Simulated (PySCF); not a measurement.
**NMR parameters of Ga(TeMe2)Et3**

Ga(TeMe2)Et3, C8H21GaTe, point group C1.

Bonds: Ga1-Te2, Ga1-C11, Ga1-C18, Ga1-C25, Te2-C3, Te2-C4, C11-C12, C18-C19, C25-C26. C3 carries H5, H6, H7; C4 carries H8, H9, H10; C11 carries H13, H14; C12 carries H15, H16, H17; C18 carries H20, H21; C19 carries H22, H23, H24; C25 carries H27, H28; C26 carries H29, H30, H31.

GIAO calculations in PySCF on the PBE0-D3(BJ)/def2-SVP structure: isolated species, scalar relativity only through the core potential, equivalent atoms averaged; basis pcSseg-1 (pcSseg-2 on Ga, def2-TZVP on Te).

Problem. Give the isotropic shieldings (ppm) with B3LYP, PBE, PBE0.

Solution. 
```json
{"atoms": "Ga1", "environment": "Ga bonded to 3 C, Te", "B3LYP": "1283", "PBE": "1244", "PBE0": "1321"}
{"atoms": "C12/C19/C26", "environment": "carbon bonded to C, 3 H", "B3LYP": "163.4", "PBE": "164.0", "PBE0": "169.3"}
{"atoms": "C11/C18/C25", "environment": "carbon bonded to C, Ga, 2 H", "B3LYP": "172.7", "PBE": "172.4", "PBE0": "179.9"}
{"atoms": "C3/C4", "environment": "carbon bonded to Te, 3 H", "B3LYP": "173.9", "PBE": "174.1", "PBE0": "179.8"}
{"atoms": "H5/H6/H7/H8/H9/H10", "environment": "hydrogen on a carbon bonded to Te", "B3LYP": "29.89", "PBE": "29.69", "PBE0": "29.78"}
{"atoms": "H15/H16/H17/H22/H23/H24/H29/H30/H31", "environment": "hydrogen on a carbon bonded to C", "B3LYP": "30.24", "PBE": "30.00", "PBE0": "30.15"}
{"atoms": "H13/H14/H20/H21/H27/H28", "environment": "hydrogen on a carbon bonded to C, Ga", "B3LYP": "31.05", "PBE": "30.71", "PBE0": "30.98"}
{"atoms": "HOMO–LUMO gap (eV)", "environment": "–", "B3LYP": "5.00", "PBE": "3.40", "PBE0": "5.41"}
```

Problem. And the chemical shifts, against references computed in the same way?

Solution. 
```
                              atoms  nucleus, reference  B3LYP   PBE  PBE0
                                Ga1  ⁷¹Ga, [Ga(H2O)6]3+    516   504   496
                        C12/C19/C26            ¹³C, TMS   15.8  16.0  15.1
                        C11/C18/C25            ¹³C, TMS    6.5   7.6   4.5
                              C3/C4            ¹³C, TMS    5.4   5.9   4.6
                 H5/H6/H7/H8/H9/H10             ¹H, TMS   1.49  1.51  1.48
H15/H16/H17/H22/H23/H24/H29/H30/H31             ¹H, TMS   1.15  1.19  1.11
            H13/H14/H20/H21/H27/H28             ¹H, TMS   0.34  0.48  0.28
```

Problem. Which part of the shielding of Ga1 depends on the functional?

Solution. Diamagnetic: B3LYP 2647, PBE 2648, PBE0 2647 ppm; paramagnetic: B3LYP -1364, PBE -1404, PBE0 -1326 ppm. The diamagnetic part, set mainly by inner electrons, hardly moves; the paramagnetic part goes with low-lying magnetically allowed excitations and carries the spread.

Te is described by an effective core potential, so it has no shielding of its own here; spin–orbit effects on the atoms bonded to it, which can be large, are absent, and the values of these neighbours are rough. Relativistic effects, spin–orbit coupling among them, are left out; they matter for Ga and for the light atoms bonded to it.

Timing: 3 timed runs behind this (inputs of 31 atoms) took 53 to 70 s of wall time each, on 2 threads of AMD EPYC 9R45. The hosts were shared with other jobs.
